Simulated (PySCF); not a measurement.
Ground-state electric properties of a mixed set of molecules.

All values: PBE0/def2-SVPD (PySCF) at GFN2-xTB geometries, gas phase, one conformer each. Core orbitals are frozen in the response; Δα² is half the sum of the squared differences of the principal polarisabilities.

Problem. Rank by HOMO–LUMO gap, lowest first.
A. `CC[C@H](S)C(C)C`
B. `C(=C)[SiH2]S[SiH2]C`
C. `C=CCCNCC`
D. `C=CCC=C=S`
E. `CCS[C@H](C)CC`
F. `CCC/C=N/[SiH2]O`

Solution. D (4.20 eV), F (6.27 eV), B (6.41 eV), C (6.61 eV), E (6.80 eV), A (7.19 eV).

Problem. Rank by HOMO energy, lowest first.
A. `C=CCC=C=S`
B. `CCS[C@H](C)CC`
C. `CCC/C=N/[SiH2]O`
D. `CC[C@H](S)C(C)C`
E. `C=C[SiH2]S[SiH2]C`

Solution. E (-7.10 eV), C (-6.97 eV), D (-6.71 eV), A (-6.39 eV), B (-6.17 eV).

All values together:

```tsv
SMILES	formula	μ (D)	HOMO (eV)	LUMO (eV)	α (Å³)	Δα (Å³)	electrons	α per electron (Å³)
C=CCC=C=S	C5H6S	1.54	-6.39	-2.19	13.01	12.14	52	0.250
CCS[C@H](C)CC	C6H14S	1.70	-6.17	0.63	14.20	3.15	66	0.215
CCC/C=N/[SiH2]O	C4H11NOSi	2.52	-6.97	-0.70	13.04	5.06	64	0.204
CC[C@H](S)C(C)C	C6H14S	1.86	-6.71	0.48	13.95	2.02	66	0.211
C=CCCNCC	C6H13N	0.84	-6.37	0.23	12.49	2.99	56	0.223
C=C[SiH2]S[SiH2]C	C3H10SSi2	0.57	-7.10	-0.69	16.91	9.89	72	0.235
```

Conformers: `[CH2:1]=[CH:2][CH2:3][CH:4]=[C:5]=[S:6]` with C1–C2–C3–C4 -114°, C2–C3–C4–C5 -109°; `[CH3:1][CH2:2][S:3][C@H:4]([CH3:5])[CH2:6][CH3:7]` with C1–C2–S3–C4 -79°, C2–S3–C4–C5 -94°, S3–C4–C6–C7 -67°; `[CH3:1][CH2:2][CH2:3]/[CH:4]=[N:5]/[SiH2:6][OH:7]` with C1–C2–C3–C4 -66°, C2–C3–C4–N5 134°, C4–N5–Si6–O7 136°, N5–Si6–O7–H 39°; `[CH3:1][CH2:2][C@H:3]([SH:4])[CH:5]([CH3:6])[CH3:7]` with C1–C2–C3–S4 -169°, C2–C3–S4–H -53°, C2–C3–C5–C6 65°; `[CH2:1]=[CH:2][CH2:3][CH2:4][NH:5][CH2:6][CH3:7]` with C1–C2–C3–C4 116°, C2–C3–C4–N5 -69°, C3–C4–N5–C6 176°, C4–N5–C6–C7 -179°; `[CH2:1]=[CH:2][SiH2:3][S:4][SiH2:5][CH3:6]` with C1–C2–Si3–S4 -166°, C2–Si3–S4–Si5 -179°, Si3–S4–Si5–C6 180°.

Problem. How closely does the mean polarisability follow the number of electrons in this set?

Solution. The correlation coefficient is 0.80; α per electron runs from 0.204 to 0.250 Å³.

Cost: 6 timed runs behind this (TDDFT PBE0/def2-SVPD; inputs of 12 to 21 atoms) took 20 to 91 s of wall time each (median 45 s), on one thread of various Arm Neoverse and Intel Xeon processors (where recorded). Some hosts were shared with other jobs.
